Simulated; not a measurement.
```yaml
crystal:
  periodic: [false, false, false]
  atoms:
    - {symbol: C, position_ang: [0.104851, -1.086546, 2.669603]}
    - {symbol: Zn, position_ang: [0.065639, -0.450123, 0.824165]}
    - {symbol: O, position_ang: [-0.063497, -1.260511, -0.935775]}
    - {symbol: C, position_ang: [-0.043311, -0.465570, -1.928783]}
    - {symbol: C, position_ang: [-0.082168, 1.013191, -2.032833]}
    - {symbol: C, position_ang: [0.073072, 1.775169, -0.802939]}
    - {symbol: O, position_ang: [0.120702, 1.342680, 0.433608]}
    - {symbol: H, position_ang: [-0.760737, -2.226560, 2.744014]}
    - {symbol: H, position_ang: [-0.303998, -0.471294, 3.508447]}
    - {symbol: H, position_ang: [1.076730, -1.502577, 2.982057]}
    - {symbol: H, position_ang: [-0.155900, -0.939012, -2.779080]}
    - {symbol: H, position_ang: [-0.024772, 1.430165, -2.973738]}
    - {symbol: H, position_ang: [0.037291, 2.799606, -1.081232]}
basis:
  gaussian: {orbitals: cc-pVTZ-DK}
hamiltonian: {xc: {name: B97}}
```

```sh
$ dft run in.yaml --threads 8 --pin off --events-out ev --progress --plain --max-ram 18278MiB
```

Output, abridged:

```
Functional definition: B97
1944 factors; their error is unknown
mean field evaluation 1: about -57197.1560 eV, gradient 8.4e1 eV
mean field evaluation 2: about -57182.8874 eV, gradient 1.3e2 eV
mean field evaluation 4: about -57210.0075 eV, gradient 8.0e0 eV
mean field evaluation 8: about -57210.1294 eV, gradient 5.7e-2 eV
mean field evaluation 16: about -57210.2408 eV, gradient 7.9e-4 eV
mean field -57210.24082358 eV, -2102.4375717725 hartree, gradient 2.0e-5 eV, S^2 0.000000; 0 other end points of the search recorded, 0 dependent functions left out
reference -57210.24085863 eV, -2102.4375730607 hartree; 38, 38 occupied and 294, 294 virtual orbitals, 1944 factors
Total energy: -57210.24085863 eV, -2102.4375730607 hartree
Relativity: scalar
```

Run time 7.5 s (8 threads of an Arm Neoverse V1 on a shared host); peak host memory 1.1 GiB.
